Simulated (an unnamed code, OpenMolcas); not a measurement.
Exact exchange and the HOMO–LUMO gap of CH3Cl2Pb−

CH3Cl2Pb−: 7 atoms, total charge -1, spin state singlet. As SMILES, `[CH3][Pb-]([Cl])[Cl]`. The shape comes from GFN2-xTB, which is rough for such elements, and wasn't checked as a minimum.

The HOMO–LUMO gap y, in eV, basis def2-SVP with a core potential; a is the functional's share of exact exchange. Programs: unnamed code, OpenMolcas 26.06.

```
functional     program     a  y (eV)
    revPBE     unnamed     0    3.64
      TPSS  OpenMolcas     0    3.76
     B3LYP     unnamed   0.2       ?
      PBE0     unnamed  0.25    5.33
     BHLYP     unnamed   0.5    6.96
```

**Question.** Fit y = c + s·a to the known rows and predict B3LYP.

**Answer.** 
1. Means of the 4 rows: a = 0.1875, y = 4.923.
2. Σ(Δa)² = 0.17188, Σ(Δa·Δy) = 1.1206, so the slope is 1.1206/0.17188 = 6.5197.
3. Intercept: 4.923 − (6.5197) × 0.1875 = 3.701. The largest residual of the fit is 0.061.
4. B3LYP: 3.701 + (6.5197) × 0.2 = 5.00 eV.

The run gave 4.91 eV, so the prediction is off by +0.09 eV, about the scatter of the fit. Exact exchange lowers occupied levels and raises empty ones. The rows mix families of semi-local functionals, which the line can't see.

Wall-clock times with 7 atoms in the input: unnamed code (4 runs), 5.1 to 19 s each. They ran on one thread of AMD EPYC 7R43 (Zen 3) or Intel Xeon 6975P-C (Granite Rapids). The times give a sense of scale. The hosts were shared, so the times are rough. The unnamed code was a development build.
